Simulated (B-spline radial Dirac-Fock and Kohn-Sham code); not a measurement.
**Dipole and non-dipole photoemission parameters of Cm⁶⁺ 5p3/2**

System: Cm⁶⁺ in the configuration [Rn] 5f4; threshold 323.1 eV (orbital energy of the model). The computed values come from a radial B-spline solver: Dirac-Hartree-Slater photoionisation with a Latter tail; cross sections with all multipoles, angular parameters from the dipole term and its interference with E2.

For linearly polarised light dσ/dΩ = σ/(4π) [1 + β P₂(cos θ) + (δ + γ cos²θ) sin θ cos φ], with θ from the polarisation vector and φ the angle between the beam and the projection of the electron momentum on the plane normal to the polarisation.

| hν (eV) | σ (kb) | β | γ | δ |
| --- | --- | --- | --- | --- |
| 400 | 182 | -0.423 | -0.140 | 0.064 |
| 473 | 152 | -0.106 | -0.097 | 0.075 |
| 549 | 130 | 0.140 | -0.009 | 0.072 |
| 600 | 118 | 0.278 | 0.050 | 0.068 |
| 627 | 112 | 0.344 | 0.080 | 0.066 |
| 637 | 110 | 0.367 | 0.091 | 0.065 |
| 987 | 63.7 | 0.877 | 0.319 | 0.032 |
| 1230 | 47.1 | 1.064 | 0.360 | 0.017 |
| 1253.6 | 45.8 | 1.079 | 0.362 | 0.016 |
| 1770 | 26.9 | 1.305 | 0.317 | 0.000 |
| 2000 | 22.1 | 1.370 | 0.277 | -0.004 |
| 2200 | 19.0 | 1.416 | 0.240 | -0.005 |
| 2600 | 14.5 | 1.489 | 0.169 | -0.007 |
| 4330 | 5.82 | 1.653 | -0.025 | 0.000 |
| 5100 | 4.27 | 1.690 | -0.051 | 0.005 |
| 5414.7 | 3.80 | 1.702 | -0.053 | 0.007 |
| 6330 | 2.79 | 1.729 | -0.037 | 0.012 |
| 7770 | ? | ? | ? | ? |
| 8500 | 1.52 | 1.765 | 0.091 | 0.022 |
| 9251.7 | 1.26 | 1.772 | 0.154 | 0.024 |
| 12000 | 0.709 | 1.783 | 0.421 | 0.033 |

Problem. Give the values at 7770 eV.

Solution. σ = 1.83 kb, β = 1.757, γ = 0.037, δ = 0.019.
